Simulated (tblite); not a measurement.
Record of a relaxation.

Compound: C₄H₄F₃O₂P.
Numbering: `[CH:1]#[C:2][P@@:3](=[O:4])([OH:5])[CH2:6][C:7]([F:8])([F:9])[F:10]` (hydrogens: H11 on C1; H12 on O5; H13, H14 on C6)

Computed with GFN2-xTB (tblite), gas phase: L-BFGS steps from a force-field or distance-geometry start until the largest atomic force falls under 0.01 eV/Å. 8 of its 104 geometries are shown.

Step 0: E = -964.3114 eV, largest atomic force 4.235 eV/Å
```
atom  x, y, z in Å  |  force x, y, z in eV/Å
C1      3.137   -0.737    0.606   -2.231   1.173  -0.168
C2      2.058   -0.163    0.551    2.134  -1.391  -0.642
P3      0.494    0.647    0.500   -0.517   3.567   2.224
O4      0.221    1.296    1.813    0.221  -0.981  -1.477
O5      0.505    1.889   -0.651    0.640  -1.862   0.489
C6     -0.773   -0.598    0.070    1.442  -1.164  -0.677
C7     -2.151   -0.245    0.506   -0.667   0.001   0.267
F8     -2.620    0.921   -0.031    0.407  -1.389   0.961
F9     -2.984   -1.265    0.032    0.453   1.343   0.974
F10    -2.207   -0.211    1.898   -0.495   0.010  -2.323
H11     4.061   -1.232    0.645    0.108  -0.010   0.110
H12     1.384    2.042   -1.038   -0.586  -0.118   0.192
H13    -0.461   -1.518    0.650   -0.357   0.755  -0.526
H14    -0.667   -0.826   -1.014   -0.552   0.068   0.596
```

Step 15: E = -964.9904 eV, largest atomic force 0.119 eV/Å
```
atom  x, y, z in Å  |  force x, y, z in eV/Å
C1      3.084   -0.704    0.582    0.030  -0.019   0.022
C2      2.024   -0.151    0.492    0.053   0.005   0.004
P3      0.475    0.708    0.593   -0.022   0.013   0.035
O4      0.213    1.348    1.872   -0.043   0.099  -0.026
O5      0.448    1.676   -0.686    0.024  -0.051   0.025
C6     -0.691   -0.620    0.081   -0.064  -0.057  -0.007
C7     -2.090   -0.261    0.493   -0.057   0.020   0.022
F8     -2.487    0.905   -0.020    0.065   0.074  -0.027
F9     -2.979   -1.181    0.062   -0.011   0.005   0.016
F10    -2.240   -0.187    1.813    0.004  -0.038   0.029
H11     4.007   -1.203    0.637    0.065  -0.028  -0.031
H12     1.315    1.968   -0.967   -0.041   0.111  -0.009
H13    -0.401   -1.541    0.584   -0.050  -0.087  -0.002
H14    -0.677   -0.756   -0.999    0.048  -0.048  -0.050
```

Step 29: E = -965.1066 eV, largest atomic force 0.284 eV/Å
```
atom  x, y, z in Å  |  force x, y, z in eV/Å
C1      3.127   -0.712    0.586    0.011  -0.031   0.011
C2      2.058   -0.169    0.637   -0.043  -0.146  -0.061
P3      0.474    0.646    0.587    0.197  -0.133  -0.062
O4      0.143    1.450    1.757    0.023   0.042  -0.144
O5      0.527    1.418   -0.822    0.051   0.136   0.061
C6     -0.688   -0.712    0.099    0.102   0.161   0.077
C7     -2.057   -0.228    0.491    0.034  -0.091  -0.061
F8     -2.318    0.994    0.014    0.069  -0.052   0.076
F9     -3.027   -1.032    0.016   -0.089  -0.015  -0.016
F10    -2.213   -0.198    1.814   -0.059   0.055  -0.023
H11     4.061   -1.201    0.553   -0.072   0.079   0.048
H12     1.030    2.240   -0.807   -0.221  -0.128   0.124
H13    -0.487   -1.664    0.596    0.048   0.168   0.010
H14    -0.632   -0.834   -0.981   -0.050  -0.046  -0.040
```

Step 44: E = -965.1796 eV, largest atomic force 0.160 eV/Å
```
atom  x, y, z in Å  |  force x, y, z in eV/Å
C1      3.150   -0.761    0.604    0.076   0.000  -0.001
C2      2.047   -0.296    0.553    0.041  -0.021   0.000
P3      0.531    0.612    0.504   -0.057   0.024  -0.006
O4      0.267    1.473    1.650   -0.074  -0.027   0.139
O5      0.652    1.431   -0.862   -0.106   0.056  -0.068
C6     -0.690   -0.725    0.110    0.023   0.050  -0.009
C7     -2.057   -0.218    0.482    0.070   0.021   0.017
F8     -2.243    1.031    0.033   -0.025  -0.032  -0.051
F9     -3.048   -0.968   -0.039    0.062   0.078   0.003
F10    -2.257   -0.196    1.798   -0.003  -0.015   0.019
H11     4.107   -1.188    0.634    0.097  -0.103   0.023
H12     0.661    2.369   -0.649   -0.064  -0.054  -0.054
H13    -0.456   -1.627    0.679   -0.056   0.046  -0.017
H14    -0.664   -0.939   -0.958    0.017  -0.023   0.006
```

Step 59: E = -965.2066 eV, largest atomic force 0.084 eV/Å
```
atom  x, y, z in Å  |  force x, y, z in eV/Å
C1      3.173   -0.789    0.615   -0.037   0.031  -0.024
C2      2.098   -0.272    0.490    0.032  -0.022  -0.012
P3      0.555    0.604    0.500   -0.032   0.030   0.018
O4      0.310    1.413    1.689   -0.027  -0.010   0.012
O5      0.555    1.448   -0.856    0.050   0.067  -0.001
C6     -0.663   -0.736    0.119   -0.016   0.001   0.022
C7     -2.020   -0.186    0.466   -0.001  -0.013  -0.027
F8     -2.174    1.065    0.008    0.027   0.000   0.006
F9     -3.020   -0.905   -0.076   -0.010  -0.007   0.004
F10    -2.247   -0.159    1.778    0.015   0.008  -0.028
H11     4.113   -1.255    0.687    0.005  -0.021  -0.006
H12     0.417    2.377   -0.652   -0.013  -0.044  -0.014
H13    -0.470   -1.627    0.714    0.005  -0.019   0.018
H14    -0.628   -0.978   -0.943    0.003  -0.001   0.032
```

Step 74: E = -965.2128 eV, largest atomic force 0.039 eV/Å
```
atom  x, y, z in Å  |  force x, y, z in eV/Å
C1      3.165   -0.805    0.583    0.020  -0.008   0.005
C2      2.105   -0.253    0.485   -0.018  -0.024   0.009
P3      0.558    0.611    0.516    0.019   0.016   0.006
O4      0.281    1.391    1.717    0.013   0.027   0.016
O5      0.589    1.474   -0.826   -0.006   0.000  -0.020
C6     -0.645   -0.749    0.143   -0.012   0.009   0.002
C7     -2.000   -0.174    0.448   -0.019  -0.005   0.009
F8     -2.110    1.079   -0.028   -0.012  -0.021  -0.017
F9     -3.007   -0.873   -0.107    0.011  -0.006  -0.026
F10    -2.258   -0.120    1.752    0.004   0.000   0.015
H11     4.093   -1.296    0.641    0.017  -0.004  -0.018
H12     0.284    2.368   -0.651   -0.010  -0.013   0.019
H13    -0.459   -1.619    0.771   -0.019   0.012   0.032
H14    -0.596   -1.035   -0.906    0.012   0.015  -0.033
```

Step 88: E = -965.2161 eV, largest atomic force 0.017 eV/Å
```
atom  x, y, z in Å  |  force x, y, z in eV/Å
C1      3.168   -0.819    0.554    0.000  -0.004  -0.004
C2      2.108   -0.259    0.502   -0.002   0.004  -0.005
P3      0.570    0.619    0.546   -0.002  -0.003  -0.002
O4      0.296    1.407    1.743    0.001  -0.002   0.002
O5      0.608    1.477   -0.800   -0.010  -0.007   0.007
C6     -0.638   -0.738    0.172    0.006  -0.005   0.000
C7     -2.004   -0.169    0.430    0.001  -0.002   0.001
F8     -2.114    1.074   -0.071    0.006  -0.002  -0.009
F9     -2.986   -0.888   -0.140   -0.005   0.001  -0.005
F10    -2.296   -0.093    1.726   -0.003   0.000   0.000
H11     4.093   -1.319    0.574    0.002   0.005  -0.001
H12     0.222    2.342   -0.643    0.011   0.013   0.003
H13    -0.472   -1.599    0.818    0.000   0.006   0.010
H14    -0.556   -1.036   -0.873   -0.004  -0.004   0.002
```

Step 103: E = -965.2174 eV, largest atomic force 0.009 eV/Å
```
atom  x, y, z in Å  |  force x, y, z in eV/Å
C1      3.171   -0.813    0.525    0.009  -0.003   0.000
C2      2.106   -0.261    0.497   -0.001   0.006   0.000
P3      0.566    0.616    0.559    0.001   0.000   0.002
O4      0.301    1.400    1.760    0.000  -0.001  -0.001
O5      0.594    1.479   -0.784    0.002   0.000  -0.004
C6     -0.638   -0.744    0.194   -0.007   0.002   0.002
C7     -2.009   -0.169    0.414    0.000  -0.001  -0.001
F8     -2.109    1.066   -0.110    0.000  -0.002   0.003
F9     -2.980   -0.897   -0.165    0.001   0.002   0.001
F10    -2.328   -0.071    1.703    0.000   0.001  -0.005
H11     4.100   -1.307    0.528   -0.003   0.002   0.000
H12     0.249    2.359   -0.612   -0.001  -0.002   0.003
H13    -0.484   -1.585    0.869   -0.001  -0.004   0.000
H14    -0.539   -1.072   -0.840   -0.002   0.000   0.000
```

**Question.** Summarise the path.

**Answer.** The energy falls by 20.89 kcal/mol from step 0 to step 103; nine tenths of that is first reached at step 32. It rises by more than 0.2 meV at step 25. The largest force goes from 4.235 to 0.009 eV/Å. Among the bonds P3–O5 changes most, from 1.693 to 1.597 Å; the atoms move by 0.433 Å rms after alignment.

**Question.** Follow the three bonds and two angles with the largest change from start to end.

**Answer.** 
| step | E above end (kcal/mol) | largest force (eV/Å) | P3–O5 (Å) | C7–F10 (Å) | C7–F9 (Å) | P3–C6–C7 (°) | C2–P3–O5 (°) |
| --- | --- | --- | --- | --- | --- | --- | --- |
| 0 | 20.89 | 4.235 | 1.693 | 1.394 | 1.400 | 114.3 | 110.6 |
| 4 | 7.77 | 1.072 | 1.607 | 1.332 | 1.352 | 112.3 | 108.8 |
| 9 | 6.03 | 0.304 | 1.602 | 1.333 | 1.354 | 111.3 | 104.6 |
| 13 | 5.36 | 0.187 | 1.602 | 1.330 | 1.349 | 110.2 | 104.6 |
| 18 | 5.00 | 0.188 | 1.605 | 1.332 | 1.351 | 108.8 | 105.3 |
| 22 | 4.54 | 0.271 | 1.604 | 1.332 | 1.347 | 107.3 | 104.1 |
| 27 | 3.04 | 0.343 | 1.606 | 1.334 | 1.351 | 106.7 | 103.1 |
| 31 | 2.12 | 0.212 | 1.607 | 1.332 | 1.345 | 105.8 | 102.6 |
| 36 | 1.41 | 0.143 | 1.599 | 1.333 | 1.348 | 106.8 | 103.6 |
| 40 | 1.09 | 0.127 | 1.602 | 1.332 | 1.346 | 107.0 | 102.9 |
| 45 | 0.81 | 0.126 | 1.599 | 1.332 | 1.347 | 107.6 | 102.7 |
| 49 | 0.51 | 0.170 | 1.603 | 1.333 | 1.347 | 107.5 | 103.8 |
| 54 | 0.32 | 0.084 | 1.598 | 1.331 | 1.346 | 107.2 | 104.5 |
| 58 | 0.27 | 0.076 | 1.598 | 1.332 | 1.346 | 106.6 | 104.7 |
| 63 | 0.20 | 0.072 | 1.597 | 1.331 | 1.345 | 105.9 | 104.5 |
| 67 | 0.16 | 0.041 | 1.597 | 1.331 | 1.345 | 105.6 | 104.3 |
| 72 | 0.13 | 0.036 | 1.597 | 1.331 | 1.345 | 105.3 | 103.6 |
| 76 | 0.09 | 0.050 | 1.597 | 1.330 | 1.345 | 105.6 | 103.5 |
| 81 | 0.05 | 0.047 | 1.597 | 1.331 | 1.345 | 106.0 | 103.1 |
| 85 | 0.03 | 0.024 | 1.597 | 1.330 | 1.345 | 106.2 | 102.9 |
| 90 | 0.03 | 0.015 | 1.597 | 1.331 | 1.345 | 106.2 | 102.9 |
| 94 | 0.02 | 0.044 | 1.597 | 1.331 | 1.345 | 106.3 | 102.8 |
| 99 | 0.00 | 0.035 | 1.597 | 1.331 | 1.345 | 106.5 | 102.8 |
| 103 | 0.00 | 0.009 | 1.597 | 1.331 | 1.345 | 106.4 | 102.9 |

What follows is the cost of the whole relaxation. Hardware: an Arm Neoverse V1 with one thread, on a shared host. Cost: 0.75 s.
